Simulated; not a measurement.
Results of a calculation; reference values are marked as such.
Species: Mo. Configuration: [Kr] 4d5 5s1. Code: a radial shooting solver on a logarithmic mesh with Libxc functionals. Model: Dirac Kohn-Sham, BLYP, spin-unpolarised, spherical densities, point nucleus; open shells fill j = l - 1/2 first.

Unscreened Slater integrals over Kohn-Sham orbitals (eV). Large and small components are both included.

\begin{tabular}{lr}
integral & value \\ \hline
F0(4d5/2,4d5/2) & 12.395 \\
F2(4d5/2,4d5/2) & 5.8864 \\
F4(4d5/2,4d5/2) & 3.7497 \\
F0(4d5/2,4d3/2) & 12.493 \\
F2(4d5/2,4d3/2) & 5.9385 \\
G2(4d5/2,4d3/2) & 5.9368 \\
G4(4d5/2,4d3/2) & 3.7838 \\
F0(4d5/2,5s1/2) & 8.1961 \\
G2(4d5/2,5s1/2) & 1.9738 \\
F0(4d5/2,4p3/2) & 14.988 \\
F2(4d5/2,4p3/2) & 6.8343 \\
G1(4d5/2,4p3/2) & 8.2910 \\
G3(4d5/2,4p3/2) & 4.9914 \\
F0(4d3/2,4d3/2) & 12.592 \\
F2(4d3/2,4d3/2) & 5.9927 \\
F0(4d3/2,5s1/2) & 8.2232 \\
G2(4d3/2,5s1/2) & 1.9258 \\
F0(4d3/2,4p3/2) & 15.147 \\
F2(4d3/2,4p3/2) & 6.9541 \\
G1(4d3/2,4p3/2) & 8.4745 \\
G3(4d3/2,4p3/2) & 5.1038 \\
F0(5s1/2,5s1/2) & 6.8337 \\
F0(5s1/2,4p3/2) & 8.7601 \\
G1(5s1/2,4p3/2) & 0.51508 \\
F0(4p3/2,4p3/2) & 19.650 \\
F2(4p3/2,4p3/2) & 10.284 \\
\end{tabular}

Timing: the run behind this took 0.15 s (wall time) on one thread (processor not recorded).
